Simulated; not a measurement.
Question: At6+, configuration [Xe] 4f14 5d10 6s1. All-electron calculation, non-relativistic Kohn-Sham, TPSS, spin-polarised, spherical densities, point nucleus; open shells are filled with parallel spins first (spin-orbit coupling, left out, can overturn this in heavy ions); meta-GGA in the generalised Kohn-Sham scheme; relativity is left out, which matters for an element this heavy. Program: a radial shooting solver on a logarithmic mesh with Libxc functionals. Some entries of the table are withheld. Estimate them.

orbital  occ.  eigenvalue (eV)  <r> (bohr)  <r^2> (bohr^2)
1s up       1        -85273.63     0.01780       0.0004231
1s down     1        -85273.59     0.01780       0.0004231
2s up       1        -14553.73     0.07473        0.006542
2s down     1        -14553.71     0.07473        0.006542
2p up       3        -14034.45     0.06309        0.004817
2p down     3        -14034.43     0.06309        0.004817
3s up       1        -3584.024      0.1873         0.03995
3s down     1        -3584.000      0.1873         0.03995
3p up       3        -3335.418      0.1781         0.03663
3p down     3        -3335.393      0.1781         0.03663
3d up       5        -2872.932      0.1549         0.02798
3d down     5        -2872.911      0.1549         0.02798
4s up       1        -883.0239      0.4062          0.1856
4s down     1        -882.9889      0.4062          0.1856
4p up       3        -771.9320      0.4078          0.1884
4p down     3        -771.8932      0.4078          0.1884
4d up       5        -566.7341      0.4092          0.1926
4d down     5        -566.6895      0.4091          0.1926
4f up       7        -287.0455      0.4093          0.1980
4f down     7        -286.9923      0.4093          0.1980
5s up       1        -216.5627      0.8796             (1)
5s down     1        -216.4227      0.8790             (2)
5p up       3        -177.3228      0.9310          0.9724
5p down     3        -177.1478      0.9298          0.9694
5d up       5        -111.3612       1.084             (3)
5d down     5        -111.0128       1.080             (4)
6s up       1         -73.3525       1.907           4.031
6s down     0         -72.0207       1.910           4.040

Answer: 
(1) 5s up <r^2> (bohr^2): 0.8638
(2) 5s down <r^2> (bohr^2): 0.8625
(3) 5d up <r^2> (bohr^2): 1.336
(4) 5d down <r^2> (bohr^2): 1.324

Time and hardware: the run behind this took 0.23 s on one thread (processor not recorded).
